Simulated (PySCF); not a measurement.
Benzylamine, C7H9N.
SMILES with atom numbers: `[NH2:1][CH2:2][c:3]1[cH:4][cH:5][cH:6][cH:7][cH:8]1` (hydrogens: H9, H10 on N1; H11, H12 on C2; H13 on C4; H14 on C5; H15 on C6; H16 on C7; H17 on C8)

A linear-response calculation (PySCF, def2-SVPD basis, gas phase, vertical, core orbitals frozen in the response) gave these numbers; the functional is withheld.

Orbital energies (eV): HOMO-3 -11.51, HOMO-2 -9.38, HOMO-1 -9.17, HOMO -8.66, LUMO 1.36, LUMO+1 1.37, LUMO+2 2.41.

| state | E (eV) | f | main configurations (H = HOMO, L = LUMO) |
| --- | --- | --- | --- |
| S1 | 5.39 | 0.0012 | H→L (45%), H-1→L+1 (40%), H-2→L (13%) |
| S2 | 6.01 | 0.072 | H→L+1 (74%), H-1→L (22%) |
| S3 | 6.43 | 0.093 | H-2→L+1 (51%), H-1→L (25%), H→L+1 (11%) |
| S4 | 6.58 | 0.053 | H→L (46%), H-2→L (34%), H-1→L+1 (14%) |
| S5 | 6.87 | 0.0004 | H→L+2 (55%), H→L+3 (10%) |
| S6 | 7.08 | 0.658 | H-1→L (46%), H-2→L+1 (38%), H→L+1 (10%) |

Triplets (Tamm–Dancoff): T1 4.16 eV, H→L+1 (39%), H-1→L (38%), H-2→L+1 (17%); T2 4.78 eV, H→L (54%), H-2→L (22%), H-1→L+1 (21%); T3 4.81 eV, H-1→L (58%), H→L+1 (29%), H-2→L+1 (10%); T4 5.21 eV, H-1→L+1 (76%), H→L (16%).

Vertical ionisation energy by ΔSCF with the same functional: 8.82 eV. Mean static polarisability: 89.4 au.

Question: Which of these was used?
A. wB97X-D
B. HF
C. PBE
D. PBE0

Answer: A. wB97X-D is range-separated, 22% exact exchange at short range and 100% at long range (ω = 0.2 bohr⁻¹). In this run −ε(HOMO) = 8.66 eV differs from the ΔSCF value by -0.15 eV, and S1 differs from the orbital gap of 10.02 eV by -4.63 eV. The ratio −ε(HOMO)/IP is 0.98. Small neutral molecules mostly give 0.89 to 0.99 with wB97X-D, 0.5 to 0.7 with PBE, 0.7 to 0.83 with PBE0; with Hartree–Fock the ratio is 1 or more (Koopmans' value less the relaxation energy is the ΔSCF value).

Theory: PySCF 2.14.0, density-fitted response routines, TDDFT wB97X-D/def2-SVPD, vertical, gas phase, core orbitals frozen in the response. The structure is a single PBE0-D3(BJ)/def2-SVP conformer in the gas phase; no vibrational or solvent corrections.

Shape of the structure used: `[NH2:1][CH2:2][c:3]1[cH:4][cH:5][cH:6][cH:7][cH:8]1`: N1–C2–C3–C4 -88°, H–N1–C2–C3 58°, H–N1–C2–C3 -57°.

The TDDFT wB97X-D/def2-SVPD run behind this (17 atoms in its input) took 2.5 min of wall time on one thread (processor not recorded).
